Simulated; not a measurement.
InMe2Ph (C₈H₁₁In). The state is a triplet with charge 0. Geometry PBE-D4/def2-SVP, that of the neutral singlet; atoms count from 1.

```xyz
20

In   -0.5927   -1.4192    0.5674
C    -0.0598   -3.2618   -0.4851
H     0.4946   -3.0476   -1.4190
H    -0.9712   -3.8424   -0.7307
H     0.5769   -3.8907    0.1697
C    -1.8770   -1.3736    2.3383
H    -1.9134   -0.3612    2.7848
H    -1.5087   -2.0911    3.0984
H    -2.9067   -1.6750    2.0577
C     0.1958    0.4685   -0.1874
C    -0.0745    1.6881    0.4740
C     0.4326    2.9060   -0.0085
C     1.2220    2.9253   -1.1697
C     1.5027    1.7255   -1.8432
C     0.9941    0.5113   -1.3532
H    -0.6935    1.6956    1.3872
H     0.2108    3.8456    0.5222
H     1.6200    3.8787   -1.5510
H     2.1215    1.7375   -2.7546
H     1.2265   -0.4197   -1.8976
```

In the def2 sets In takes a core potential; there is no spin–orbit coupling. At PBE0-D4/def2-TZVP a singlet of charge 0 lies 3.97 eV below the triplet at the same geometry.

(1) Estimate the Mulliken populations from the PBE0/def2-TZVP orbitals of the program.

(2) Where does the spin sit?

(3) And the Mayer bond orders between bonded heavy atoms (over 0.3)?

Results:

(1) 
```tsv
atom	charge (e)	spin (α − β)
In1	0.64	0.18
C2	-0.67	-0.01
H3	0.13	0.00
H4	0.14	0.00
H5	0.14	0.00
C6	-0.67	-0.01
H7	0.13	0.00
H8	0.14	0.00
H9	0.14	0.00
C10	-0.18	0.64
C11	-0.10	-0.21
C12	-0.13	0.50
C13	-0.07	0.66
C14	-0.18	-0.24
C15	-0.07	0.58
H16	0.12	0.01
H17	0.13	-0.03
H18	0.13	-0.04
H19	0.12	0.01
H20	0.13	-0.04
```
Mulliken values and Mayer orders depend strongly on the basis.

(2) Summed by element: In 0.18, C 1.90, H -0.09, of 2 unpaired in all. Largest on single atoms: C13 0.66, C10 0.64, C15 0.58.

(3) In1–C2 0.88 (2.19 Å); In1–C6 0.89 (2.19 Å); In1–C10 1.01 (2.18 Å); C10–C11 1.23 (1.41 Å); C10–C15 0.92 (1.41 Å); C11–C12 1.54 (1.40 Å); C12–C13 0.98 (1.40 Å); C13–C14 1.38 (1.40 Å); C14–C15 1.47 (1.40 Å).
